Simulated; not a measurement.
Md18+, configuration [Hg] 5f3. Method: non-relativistic Kohn-Sham, TPSS, spin-polarised, spherical densities, point nucleus; open shells are filled with parallel spins first (spin-orbit coupling, left out, can overturn this in heavy ions); meta-GGA in the generalised Kohn-Sham scheme; relativity is left out, which matters for an element this heavy; computed with a radial shooting solver on a logarithmic mesh with Libxc functionals.

Normalised radial functions P(r) = r R(r), r in bohr:

r,5d up,5f down,6s down
0.0006575,0.0000,0.0000,0.0329
0.0008699,0.0000,0.0000,0.0426
0.00116,0.0000,0.0000,0.0552
0.001535,0.0001,0.0000,0.0702
0.002031,0.0001,0.0000,0.0880
0.002688,0.0003,0.0000,0.1085
0.003556,0.0007,0.0000,0.1302
0.004743,0.0017,0.0000,0.1512
0.006275,0.0038,0.0000,0.1655
0.008303,0.0081,0.0001,0.1663
0.01099,0.0172,0.0004,0.1438
0.01454,0.0354,0.0011,0.0878
0.01939,0.0714,0.0030,-0.0096
0.02565,0.1343,0.0080,-0.1312
0.03394,0.2356,0.0203,-0.2393
0.04491,0.3764,0.0483,-0.2641
0.0599,0.5303,0.1095,-0.1324
0.07925,0.6017,0.2205,0.1331
0.1049,0.4632,0.3940,0.3588
0.1387,0.0337,0.6013,0.2814
0.1836,-0.5445,0.7406,-0.1485
0.2448,-0.8427,0.6399,-0.5121
0.324,-0.4289,0.1872,-0.2350
0.4286,0.5371,-0.5158,0.4820
0.5672,1.3296,-1.1281,0.6807
0.7504,1.3475,-1.2825,-0.1091
1.001,0.7707,-0.9413,-1.0481
1.324,0.2545,-0.4476,-1.0723
1.752,0.0428,-0.1241,-0.4932
2.318,0.0030,-0.0170,-0.1008
3.068,0.0001,-0.0009,-0.0077

5d up: eigenvalue -514.08 eV, 2 radial nodes at r = 0.141, 0.370 bohr, <r> = 0.690 bohr, 90 % of the charge inside 0.983 bohr. 5f down (empty): eigenvalue -364.61 eV, 1 radial node at r = 0.351 bohr, <r> = 0.772 bohr, 90 % of the charge inside 1.13 bohr. 6s down: eigenvalue -336.59 eV, 5 radial nodes at r = 0.0189, 0.0696, 0.169, 0.356, 0.729 bohr, <r> = 1.16 bohr, 90 % of the charge inside 1.60 bohr.

Run time: the run behind this needed 0.25 s of wall time on one thread (processor not recorded).
